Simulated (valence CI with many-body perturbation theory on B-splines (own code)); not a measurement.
Values are calculated unless marked as measured or tabulated.
# From CI to CI+MBPT in Bh4+

Level of theory: valence CI with perturbative core correlation (CI+MBPT): three valence electrons over a frozen Dirac-Fock core [Rn] 5f14, a basis of 9 s, 9 p, 10 d, 8 f, 5 g, 3 h, 1 i functions for each j, with the one-electron correlation potential Σ1, the two-electron term Σ2, the three-electron term Σ3, Breit, model QED; selected CI, second order for the rest, scaled by the run's own slope (own B-spline code, finite nucleus).

No measured levels were compared; by estimate terms of the open shell hold to 2 to 4 % of their energy, and close levels can change places; different configurations can be misplaced against each other by 1,000 to 8,000 cm⁻¹. Core correlation moves these levels by up to 17000 cm⁻¹, and in measured spectra 5 to 20 % of such shifts remained as error; rates that hang on mixing are uncertain with them.

Each rung adds one term. CI alone is the Dirac-Coulomb CI over the frozen core; QED comes last and gives the full result, which names the levels. Energies are above (6d3/2^3) J=3/2 on the same rung, in cm⁻¹.

Levels are named by their leading jj configuration (3d3/2^4 stands for four electrons in 3d with j = 3/2), which in mixed levels can hold well under half, so a name can repeat and another be missing. Letters in brackets count levels of one name in rising energy.

| Level | CI alone |
| --- | --- |
| (6d3/2^2 6d5/2) J=5/2 [a] | 10157 |
| (6d3/2^2 6d5/2) J=3/2 | 13338 |
| (6d3/2^2 6d5/2) J=7/2 | 15348 |
| (6d3/2^2 6d5/2) J=1/2 | 15736 |
| (6d3/2^2 6d5/2) J=9/2 | 17201 |
| (6d3/2^2 7s) J=3/2 | 16570 |
| (6d3/2^2 7s) J=5/2 | 18251 |
| (6d3/2 6d5/2^2) J=7/2 [a] | 26003 |
| (6d3/2^2 6d5/2) J=5/2 [b] | 27481 |
| (6d3/2 6d5/2^2) J=1/2 | 28282 |
| (6d3/2 6d5/2^2) J=9/2 | 28841 |
| (6d3/2 6d5/2^2) J=3/2 | 29214 |
| (6d3/2 6d5/2 7s) J=7/2 [a] | 29557 |
| (6d3/2 6d5/2 7s) J=5/2 [a] | 32085 |
| (6d3/2^2 7s) J=1/2 | 32511 |
| (6d3/2 6d5/2^2) J=5/2 | 34304 |

What do these energies become with core correlation, Breit and QED?

(6d3/2^2 6d5/2) J=5/2 [a] 12066 (+1909); (6d3/2^2 6d5/2) J=3/2 15913 (+2576); (6d3/2^2 6d5/2) J=7/2 17857 (+2509); (6d3/2^2 6d5/2) J=1/2 18315 (+2580); (6d3/2^2 6d5/2) J=9/2 19703 (+2502); (6d3/2^2 7s) J=3/2 22605 (+6035); (6d3/2^2 7s) J=5/2 24705 (+6454); (6d3/2 6d5/2^2) J=7/2 [a] 30521 (+4519); (6d3/2^2 6d5/2) J=5/2 [b] 31652 (+4172); (6d3/2 6d5/2^2) J=1/2 33018 (+4736); (6d3/2 6d5/2^2) J=9/2 33238 (+4397); (6d3/2 6d5/2^2) J=3/2 34714 (+5499); (6d3/2 6d5/2 7s) J=7/2 [a] 38285 (+8729); (6d3/2 6d5/2 7s) J=5/2 [a] 39208 (+7123); (6d3/2^2 7s) J=1/2 39770 (+7259); (6d3/2 6d5/2^2) J=5/2 40157 (+5853).

How does the ionisation energy move along the ladder, and which term matters most?

CI alone 47.218, + Σ1 48.757, + Σ2 49.350, + Σ3 49.343, + Breit 49.328, + QED 49.340 eV. The largest step is Σ1, 1.540 eV. NIST lists 49 ± 0.5 eV (semi-empirical).

Time and hardware: the calculation behind this needed 3.7 min on one thread of Intel Xeon at 2.3 GHz. The host was shared with other jobs, which can slow a run.
